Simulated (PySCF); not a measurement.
# Relaxation of septet CfH2

Method: PySCF, UPBE0, basis Cf Stuttgart RSC 1997 with ECP60, H def2-TZVP (scalar-relativistic core potentials, no spin–orbit coupling, density fitting). A (50,194) grid was used.

A hand-made bent start, of C2v symmetry, held to at least that symmetry:

```xyz
3
charge 0 multiplicity 7, angstrom
Cf    0.0000    0.0000   -0.0091
H     1.6383    0.0000    1.1381
H    -1.6383    0.0000    1.1381
```

Problem. What does it relax to?

Solution. It ends at C2v with Cf–H 1.958 Å (×2); H–Cf–H 106.3°. A frequency run shows a minimum. Other isomers or separated fragments may lie lower.

Problem. How much energy is released, and in how many steps?

Solution. 1.4 kJ/mol in 4 steps.

Open d and f shells are described by one determinant, and the ground state may have another occupation or spin. The pruned grid is coarse for the open f shell: energies are uncertain by about 2 kJ/mol and soft modes are noisy. At this level a quintet minimum of C2v symmetry lies 71 kJ/mol below this structure. No spin–orbit coupling is included, which matters more the heavier the element.

The relaxation took of the order of 60 core-seconds on a shared host.
